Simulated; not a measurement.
Reactions of `CBBF`.

Gas-phase electronic energies from the program, PBE0-D4/def2-TZVP geometries. CBS: MP2 limit from def2 TZ/QZ plus the TZ coupled-cluster correction, frozen cores. This one scheme is used for every species. Functionals use def2-TZVPP. Elements past krypton have def2 core potentials. For In, Te outer-core shells are correlated without core-valence functions, which leaves a few kJ/mol of doubt a bond. Each species was taken in one conformer, which may not be the lowest. Close contacts that the SMILES don't draw, and that count in the energies: H···Al 1.95 Å in `CB[NH][AlH2]`.

| reaction | CCSD(T)/CBS(def2) (kJ/mol) |
| --- | --- |
| `CBBF` + H₂Te → `CB[TeH]` + `BF` | -107 |
| `CBBF` + `[SiH3][O][InH2]` → `FB[O][InH2]` + `CB[SiH3]` | -75 |
| `CBBF` + `CNNC` → `CNBF` + `CBNC` | -468 |
| `CBBF` + `OCS` → `FBOCS` + `BC` | -181 |
| `CBBF` + `[NH2][AlH2]` → `CB[NH][AlH2]` + `BF` | ? |
| `CBBF` + `CCS` → `CBSCC` + `BF` | -129 |
| `CBBF` + H–F → `CBF` + `BF` | -174 |
| `CBBF` + H₂O → `OBF` + `BC` | ? |
| `CBBF` + CH₃NH₂ → `CBNC` + `BF` | ? |
| `CBBF` + `[SiH3]S` → `CBS[SiH3]` + `BF` | -121 |

Fill in the missing values. (Estimate.)

Computed: `CBBF` + `[NH2][AlH2]` → `CB[NH][AlH2]` + `BF`: -145.0 kJ/mol; `CBBF` + H₂O → `OBF` + `BC`: -173.5 kJ/mol; `CBBF` + CH₃NH₂ → `CBNC` + `BF`: -177.9 kJ/mol.

Largest T1 diagnostic: 0.016, for `FB[O][InH2]`.

Wall times of runs on species here (2 to 14 atoms): PBE0-D4/def2-TZVPP single point (24 runs), 0.15 to 6 s each; PBE0-D4/def2-TZVP vibrational analysis (23 runs), 0.8 s to 5.4 min each. They ran on 2 to 4 threads of various AMD EPYC, Arm Neoverse and Intel Xeon processors (where recorded). Some hosts were shared with other jobs. The program was a development build.
